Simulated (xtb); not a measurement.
xtb input (GFN2-xTB):

```bash
xtb mol.xyz --gfn 2 --ohess tight --chrg 1 --uhf 1
```
mol.xyz:
```
3

Sn     0.06777768    -0.03006689     0.83461435
H     -0.04580099    -1.21069851    -0.44723249
H     -0.06090260     1.22416784    -0.41597372
```

Output (GFN2-xTB takes the bent start to a linear structure, and the frequencies and thermochemistry below belong to it; the real SnH2+ radical cation is bent, as Walsh's rules predict for AH2 with five valence electrons):

```
           -------------------------------------------------
          |                Calculation Setup                |
           -------------------------------------------------

           -------------------------------------------------
          |                 G F N 2 - x T B                 |
           -------------------------------------------------

        Reference                      10.1021/acs.jctc.8b01176
      * Hamiltonian:
        H0-scaling (s, p, d)           1.850000    2.230000    2.230000
        zeta-weighting                 0.500000
      * Dispersion:
        s8                             2.700000
        a1                             0.520000
        a2                             5.000000
        s9                             5.000000
      * Repulsion:
        kExp                           1.500000    1.000000
        rExp                           1.000000
      * Coulomb:
        alpha                          2.000000
        third order                    shell-resolved
        anisotropic                    true
        a3                             3.000000
        a5                             4.000000
        cn-shift                       1.200000
        cn-exp                         4.000000
        max-rad                        5.000000

          ...................................................
          :                      SETUP                      :
          :.................................................:
          :  # basis functions                  12          :
          :  # atomic orbitals                  11          :
          :  # shells                            5          :
          :  # electrons                         5          :
          :  max. iterations                   250          :
          :  Hamiltonian                  GFN2-xTB          :
          :  restarted?                      false          :
          :  GBSA solvation                  false          :
          :  PC potential                    false          :
          :  electronic temp.          300.0000000     K    :
          :  accuracy                    1.0000000          :
          :  -> integral cutoff          0.2500000E+02      :
          :  -> integral neglect         0.1000000E-07      :
          :  -> SCF convergence          0.1000000E-05 Eh   :
          :  -> wf. convergence          0.1000000E-03 e    :
          :  Broyden damping             0.4000000          :
          :  net charge                          1          :
          :  unpaired electrons                  1          :
          ...................................................

 iter      E             dE          RMSdq      gap      omega  full diag
   1     -2.4906953 -0.249070E+01  0.428E+01    1.59       0.0  T
   2     -2.5816896 -0.909943E-01  0.162E+01    3.00       1.0  T
   3     -2.5825891 -0.899440E-03  0.606E+00    3.27       1.0  T
   4     -2.5832440 -0.654895E-03  0.386E+00    3.29       1.0  T
   5     -2.5841790 -0.934995E-03  0.941E-01    3.33       1.0  T
   6     -2.5842214 -0.424063E-04  0.472E-01    3.38       1.0  T
[...]
     1  50 Sn   1.476 --     3 H    0.738     2 H    0.738
     2   1 H    0.895 --     1 Sn   0.738     3 H    0.157
     3   1 H    0.895 --     1 Sn   0.738     2 H    0.157
 ---------------------------------------------------------------------------

Topologies differ in total number of bonds
Writing topology from bond orders to xtbtopo.mol

molecular dipole:
                 x           y           z       tot (Debye)
 q only:       -0.025      -0.010      -0.018
   full:       -0.025      -0.010      -0.019       0.084
molecular quadrupole (traceless):
                xx          xy          yy          xz          yz          zz
 q only:       -2.657      -0.048       5.313      -0.000       0.115      -2.656
  q+dip:       -3.291      -0.059       6.581      -0.000       0.142      -3.290
Molecule has the following symmetry elements: (i) (Cinf) (C2) 2*(sigma)
It seems to be the Dinfh point group
   full:        1.769       0.032      -3.536       0.001      -0.076       1.767

           -------------------------------------------------
          |                Geometry Summary                 |
           -------------------------------------------------

      molecular mass/u    :      120.7259941
   center of mass at/Å    :       -0.0130195      -0.0054283      -0.0099850
  moments of inertia/u·Å² :        0.9841801E-06   0.8397714E+01   0.8397715E+01
rotational constants/cm⁻¹ :        0.1712861E+08   0.2007407E+01   0.2007407E+01

           -------------------------------------------------
          |               Frequency Printout                |
           -------------------------------------------------
 vibrational frequencies (cm⁻¹)
eigval :        0.00     0.00     0.00     0.00     0.00   302.02
eigval :      302.02   830.13  1065.81
 reduced masses (amu)
   1:116.74   2:116.74   3:116.74   4:  1.01   5:  1.01   6:  2.97   7:  2.97   8:  2.97
   9:  1.01
 IR intensities (km·mol⁻¹)
   1:  8.07   2:  8.07   3:  8.05   4:  0.00   5:  0.00   6: 49.55   7: 49.55   8:140.17
   9:  0.00
 Raman intensities (Ä⁴*amu⁻¹)
   1:  0.00   2:  0.00   3:  0.00   4:  0.00   5:  0.00   6:  0.00   7:  0.00   8:  0.00
   9:  0.00
 output can be read by thermo (or use thermo option).
 writing <g98.out> molden fake output.
 recommended (thermochemical) frequency scaling factor: 1.0
           -------------------------------------------------
          |             Thermodynamic Functions             |
           -------------------------------------------------

din symmetry found (for desy threshold:  0.10E+00) used in thermo

          ...................................................
          :                      SETUP                      :
          :.................................................:
          :  # frequencies                           4      :
          :  # imaginary freq.                       0      :
          :  linear?                              true      :
          :  only rotor calc.                    false      :
          :  symmetry                              din      :
          :  rotational number                       2      :
          :  scaling factor                  1.0000000      :
          :  rotor cutoff                   50.0000000 cm⁻¹ :
          :  imag. cutoff                  -20.0000000 cm⁻¹ :
          :.................................................:

    mode    ω/cm⁻¹     T·S(HO)/kcal·mol⁻¹    T·S(FR)/kcal·mol⁻¹   T·S(vib)
   ------------------------------------------------------------------------
   ------------------------------------------------------------------------

   temp. (K)  partition function   enthalpy   heat capacity  entropy
                                   cal/mol     cal/K/mol   cal/K/mol   J/K/mol
 298.15  VIB   1.74                  586.064      4.252      3.068
         ROT   51.6                  592.502      1.987      9.825
         INT   89.8                 1178.565      6.239     12.892
         TR   0.128E+28             1481.254      4.968     40.261
         TOT                        2659.8190    11.2072    53.1536   222.3945

       T/K    H(0)-H(T)+PV         H(T)/Eh          T*S/Eh         G(T)/Eh
   ------------------------------------------------------------------------
    298.15    0.423869E-02    0.993407E-02    0.252550E-01   -0.153209E-01
   ------------------------------------------------------------------------

         :::::::::::::::::::::::::::::::::::::::::::::::::::::
         ::                  THERMODYNAMIC                  ::
         :::::::::::::::::::::::::::::::::::::::::::::::::::::
         :: total free energy          -2.629715964183 Eh   ::
         ::.................................................::
         :: total energy               -2.614395058565 Eh   ::
         :: zero point energy           0.005695378768 Eh   ::
         :: G(RRHO) w/o ZPVE           -0.021016284386 Eh   ::
         :: G(RRHO) contrib.           -0.015320905618 Eh   ::
Note: The following floating-point exceptions are signalling: IEEE_UNDERFLOW_FLAG IEEE_DENORMAL
normal termination of xtb
         :::::::::::::::::::::::::::::::::::::::::::::::::::::

optimized geometry written to: xtbopt.xyz

           -------------------------------------------------
          | TOTAL ENERGY               -2.614395058565 Eh   |
          | TOTAL ENTHALPY             -2.604460988343 Eh   |
          | TOTAL FREE ENERGY          -2.629715964183 Eh   |
          | GRADIENT NORM               0.000028343336 Eh/α |
          | HOMO-LUMO GAP               3.484799662680 eV   |
           -------------------------------------------------

------------------------------------------------------------------------
------------------------------------------------------------------------
 total:
 SCF:
 ANC optimizer:
 analytical hessian:
```
